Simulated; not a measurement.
`BSC(=C)Cl` + `CC=N` → `BN=CC` + `C=C(S)Cl` at 298.15 K and 1 bar (ligand exchange at a B–S bond).

Calculated with an electronic-structure code (gas phase, PBE0-D4/def2-TZVP geometries, no zero-point term in ΔE). CCSD(T)/CBS is the MP2 limit (def2-TZVPP, def2-QZVPP) plus CCSD(T) − MP2 in def2-TZVPP, frozen cores. One conformer a species, not always the lowest.

```
    species  CCSD(T)/CBS energy (Eh)  H − E (kJ/mol)  S (J/(mol·K))
`BSC(=C)Cl`               -960.84027           165.9          336.2
     `CC=N`               -133.79309           193.1          262.7
    `BN=CC`               -159.20986           226.1          296.3
 `C=C(S)Cl`               -935.43076           126.9          302.6
```

H − E and S are ideal-gas, rigid-rotor, harmonic terms from PBE0-D4/def2-TZVP, for one conformer and one mirror image of each species. 1 Eh = 2625.50 kJ/mol, R = 8.31446 J/(mol·K).

By hand: ΔE, ΔH, ΔS and ΔG.

ΔE = (-159.20986) + (-935.43076) − (-960.84027) − (-133.79309) = -0.00726 Eh = -19.1 kJ/mol. Δ(H − E) = 226.1 + 126.9 − 165.9 − 193.1 = -6.0, so ΔH = -25.1 kJ/mol. ΔS = 296.3 + 302.6 − 336.2 − 262.7 = 0.0 J/(mol·K). ΔG = -25.1 − 298.15 × (0.0)/1000 = -25.1 kJ/mol.

By hand: the equilibrium constant, and the temperature at which ΔG would vanish if ΔH and ΔS stayed fixed.

log₁₀ K = −ΔG/(RT ln 10) = 4.4. With ΔH or ΔS at zero there is no such temperature.

The number of gas molecules stays the same, so ΔS is small and ΔH decides. A doubt of 5 kJ/mol in ΔE shifts log₁₀ K by 0.9 here. Other conformers and mirror images would add mixing entropy, several J/(mol·K) or more a flexible species. Modes under 60 cm⁻¹, often nearly free rotors, make the harmonic entropy too high. These are equilibria of isolated gas molecules and say nothing of rates. Largest T1 diagnostic: 0.015 (customary marks: 0.02 for closed shells, 0.045 for open ones).

ΔS is within the doubt of such terms, so its sign, and with it that verdict, could turn.

Wall times of runs on species here (7 to 10 atoms): PBE0-D4/def2-TZVPP single point (4 runs), 1.1 to 3.4 s each; MP2/def2-QZVPP single point (4 runs), 6.5 to 22 s each; PBE0-D4/def2-TZVP relaxation (4 runs), 18 to 28 s each; CCSD(T)/def2-TZVPP single point (4 runs), 12 to 62 s each; PBE0-D4/def2-TZVP vibrational analysis (4 runs), 29 s to 1.7 min each. They ran on 2 to 4 threads of Arm Neoverse V2 or Intel Xeon Platinum 8259CL (where recorded). Some hosts were shared, so the times are rough. The program was a development build.
